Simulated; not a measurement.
All-electron atom: Sr VII in [Ar] 3d10 4s2 4p2 (the NIST ground configuration). Calculated with a radial shooting solver on a logarithmic mesh with Libxc functionals: scalar-relativistic Kohn-Sham, LDA (Slater exchange, VWN5 correlation), spin-polarised, spherical densities, point nucleus; open shells are filled with parallel spins first (spin-orbit coupling, left out, can overturn this in heavy ions).

Normalised radial functions P(r) = r R(r), r in bohr:

```
   r/bohr * 4p up, o 4p down (the largest magnitude, 0.99, reaches the edge; | marks zero, & curves that meet)
 0.003309                             &
 0.004936                             &
 0.007306                             &
  0.01081                             |&
  0.01613                             |&
  0.02387                             |  &
  0.03561                             |    &
   0.0527                             |      &
  0.07799                             |        &
   0.1164                             |       &
   0.1722                             |&
   0.2548                    &        |
   0.3802               &             |
   0.5626                         &   |
   0.8394                             |                &
    1.242                             |                          &
    1.838                             |                 &
    2.743                             |   *o
    4.059                             &
```

4p up: eigenvalue -97.080 eV, 2 radial nodes at r = 0.181, 0.606 bohr, <r> = 1.35 bohr, 90 % of the charge inside 1.96 bohr. 4p down (empty): eigenvalue -94.257 eV, 2 radial nodes at r = 0.181, 0.605 bohr, <r> = 1.36 bohr, 90 % of the charge inside 1.98 bohr.

The run behind this needed 0.17 s of wall time on one thread (processor not recorded).
